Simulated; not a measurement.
Reaction (cleavage of the P–P bond): `P[PH][GaH2]` + `CCN[SiH3]` → `CCN([SiH3])P` + `[PH2][GaH2]`

Calculated with an electronic-structure code (gas phase, PBE0-D4/def2-TZVP geometries, no zero-point term in ΔE). CCSD(T)/CBS adds triple-zeta CCSD(T) − MP2 to the extrapolated MP2 energy (def2 sets, frozen cores). DFT in def2-TZVPP. B3LYP here is the variant with VWN-RPA as its local correlation; programs differ in this. For Ga outer-core shells are correlated without core-valence functions, which leaves a few kJ/mol of doubt a bond. Scalar relativity is left out up to krypton. One conformer a species, not always the lowest.

| level | ΔE (eV) |
| --- | --- |
| PBE0-D4 | 0.24 |
| B3LYP-D4 | 0.08 |
| ωB97M-V | 0.09 |
| B2PLYP | 0.11 |
| MP2/def2-QZVPP | 0.17 |
| SCS-MP2/def2-QZVPP | 0.09 |
| HF/CBS(def2) | -0.09 |
| MP2/CBS(def2) | 0.20 |

(1) What does CCSD(T)/CBS give? (Best estimate.)

Largest T1 diagnostic among the species: 0.014.

Answers

(1) Computed: +0.17 eV. The listed levels differ from it by 0.07, -0.09, -0.08, -0.06, 0.00, -0.08, -0.26, 0.03 eV.

From PBE to PBE0 (25 % exact exchange), in def2-TZVPP and without D4, ΔE moves by −0.04 eV. In def2-TZVPP, CCSD(T) changes the Hartree–Fock value by +0.18 eV (the triples alone add +0.04 eV) and MP2 changes it by +0.21 eV.

CCSD(T)/CBS has its own doubt, a few kJ/mol and more with outer-core shells, so smaller differences from it don't rank the levels.

Wall times of runs on species here (6 to 15 atoms): PBE0-D4/def2-TZVPP single point (4 runs), 2.9 to 14 s each on 2 to 4 threads, plus one NVIDIA H100 GPU for one of the runs; PBE0-D4/def2-TZVP vibrational analysis (3 runs), 67 s to 5 min each on 2 to 4 threads. They ran on various AMD EPYC and Arm Neoverse processors. The hosts and some GPUs were shared, and the program was a development build.
